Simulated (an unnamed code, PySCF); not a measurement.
Molecule: CH$_{5}$FO (charge 0, singlet). 
Structure (B3LYP-D3(BJ)/def2-TZVP (unnamed code) minimum search):
SMILES: CO.F
```xyz
8

F      0.0272    -1.7417     0.8145
H     -0.2712    -0.9032     0.4831
C      0.5842     1.2305    -0.5789
O     -0.6190     0.5612    -0.1790
H      1.0934     0.6914    -1.3810
H      1.2289     1.2540     0.2963
H      0.3720     2.2536    -0.8952
H     -1.2218     0.5067    -0.9281
```
Charge 0, spin multiplicity 1.

Quantity: atomisation energy (electronic, to ground-state atoms), in eV. Cores are frozen in the correlated levels unless marked. UHF or UKS for open shells. Spin-orbit coupling is left out. Non-relativistic unless marked X2C. The coupled-cluster limit lacks core correlation, which all-electron functionals hold. Basis-set limits of correlation are two-point, X^-3; Hartree-Fock from the larger set.

| level | program | atomisation energy (eV) |
|---|---|---|
| B3LYP-D4/def2-TZVPD | unnamed code + dftd4 | 28.64 |
| PBE0-D4/def2-TZVP | unnamed code + dftd4 | ___ |
| BHLYP-D4/def2-TZVPD | unnamed code + dftd4 | ___ |
| M06-2X/def2-TZVPD | PySCF | 28.64 |
| HSE06/def2-TZVPD | unnamed code | 28.42 |
| LC-wPBE-D3(BJ)/def2-TZVPD | unnamed code + dftd3 | 28.51 |
| SCS-MP2/STO-3G | unnamed code | 24.96 |
| CCSD/STO-3G | unnamed code | 25.38 |
| CCSD/cc-pVDZ | unnamed code | ___ |
| CCSD/aug-cc-pVTZ | unnamed code | 27.92 |
| X2C-CCSD(T)/cc-pVTZ-DK | unnamed code | ___ |
| CCSD(T)/CBS(cc-pVTZ,cc-pVQZ) | unnamed code | 28.79 |

Problem. Fill in the missing entries.

Solution. 
- PBE0-D4/def2-TZVP, atomisation energy (eV): 28.38
- BHLYP-D4/def2-TZVPD, atomisation energy (eV): 27.56
- CCSD/cc-pVDZ, atomisation energy (eV): 26.24
- X2C-CCSD(T)/cc-pVTZ-DK, atomisation energy (eV): 28.04
